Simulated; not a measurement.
An input meant for cis-Ni(NH3)2(tfac)2 (C10H14F6N2NiO4) (charge 0, triplet).

```yaml
crystal:
  periodic: [false, false, false]
  atoms:
    - {symbol: C, position_ang: [-1.912298, 0.711043, 0.312068]}
    - {symbol: C, position_ang: [-3.260449, 0.265156, -0.212354]}
    - {symbol: C, position_ang: [-1.569876, 2.091798, 0.210498]}
    - {symbol: C, position_ang: [-0.332134, 2.630749, 0.586493]}
    - {symbol: C, position_ang: [-0.129355, 4.154118, 0.472373]}
    - {symbol: C, position_ang: [0.697809, -2.697878, -0.180967]}
    - {symbol: C, position_ang: [0.554841, -4.186191, 0.070046]}
    - {symbol: C, position_ang: [0.362482, -2.193044, -1.469935]}
    - {symbol: C, position_ang: [0.438477, -0.839239, -1.835162]}
    - {symbol: C, position_ang: [-0.071940, -0.437196, -3.234010]}
    - {symbol: F, position_ang: [0.128338, 4.682762, 1.693600]}
    - {symbol: F, position_ang: [-1.200209, 4.807181, -0.033986]}
    - {symbol: F, position_ang: [0.930828, 4.430258, -0.319659]}
    - {symbol: F, position_ang: [-1.242196, 0.243899, -3.109023]}
    - {symbol: F, position_ang: [-0.306996, -1.493112, -4.049016]}
    - {symbol: F, position_ang: [0.804720, 0.374006, -3.857485]}
    - {symbol: N, position_ang: [0.704874, -0.225216, 2.951796]}
    - {symbol: N, position_ang: [2.930483, 0.405934, 0.755702]}
    - {symbol: Ni, position_ang: [0.869368, 0.022313, 0.879271]}
    - {symbol: O, position_ang: [-1.158914, -0.200022, 0.781379]}
    - {symbol: O, position_ang: [0.697977, 2.032900, 1.037214]}
    - {symbol: O, position_ang: [1.085753, -1.995748, 0.805943]}
    - {symbol: O, position_ang: [0.838269, 0.154212, -1.151797]}
    - {symbol: H, position_ang: [0.998510, -1.179246, 3.202152]}
    - {symbol: H, position_ang: [-0.305929, -0.166032, 3.135333]}
    - {symbol: H, position_ang: [1.169997, 0.440044, 3.582409]}
    - {symbol: H, position_ang: [3.618421, -0.077909, 1.346630]}
    - {symbol: H, position_ang: [3.030703, 1.420560, 0.902979]}
    - {symbol: H, position_ang: [3.184783, 0.224341, -0.224653]}
    - {symbol: H, position_ang: [-3.605781, -0.628042, 0.341660]}
    - {symbol: H, position_ang: [-3.127535, -0.028074, -1.275822]}
    - {symbol: H, position_ang: [-4.024342, 1.064628, -0.172270]}
    - {symbol: H, position_ang: [-2.323143, 2.780638, -0.190130]}
    - {symbol: H, position_ang: [-0.408474, -4.371053, 0.592113]}
    - {symbol: H, position_ang: [1.362068, -4.531561, 0.744717]}
    - {symbol: H, position_ang: [0.560323, -4.782236, -0.861623]}
    - {symbol: H, position_ang: [0.010527, -2.904790, -2.226485]}
basis:
  gaussian: {orbitals: cc-pVTZ-DK, fitting: {mean_field: def2-universal-jkfit}}
magnetization: {spin_polarized: true, initial_magnetization: 6}
hamiltonian: {xc: {name: HF}}
scf: {omitted_lower_state_checks: [starts]}
```

```sh
$ dft run in.yaml --threads 2 --pin off --events-out ev --progress --plain --max-ram 32768MiB --backend cuda --devices 0, --max-vram 18GiB
```

It prints (some lines left out):

```
Functional definition: HF
2190 factors; integrals over basis functions are off by at most 9.4e-1 eV
mean field evaluation 1: about -79206.8752 eV, gradient 9.8e1 eV
mean field evaluation 2: about -78460.4503 eV, gradient 3.5e2 eV
mean field evaluation 4: about -79220.1734 eV, gradient 9.3e1 eV
mean field evaluation 8: about -79249.1257 eV, gradient 9.4e0 eV
mean field -79249.43467784 eV, -2912.3630072145 hartree, gradient 2.6e-5 eV, S^2 12.087227; 0 other end points of the search recorded, 0 dependent functions left out
reference -79249.43467784 eV, -2912.3630072145 hartree; 104, 98 occupied and 820, 826 virtual orbitals, 2190 factors
Total energy: -79249.43467784 eV, -2912.3630072145 hartree
Relativity: scalar
Checks for a lower state left out: starts
```

In this input the spin is set far too high (6 unpaired electrons typed, 2 in the triplet as meant). Self-consistency was reached. The result belongs to that input, not to the species as meant.

DK, ANO-RCC and x2c sets are all-electron and run with scalar relativity unless a key says otherwise.

Run time: the run behind this (37 atoms in its input) took 26 s of wall time on one NVIDIA H100 GPU, with 2 threads of AMD EPYC 7R13. The host and GPU were shared, so the time is rough. The program was a development build.
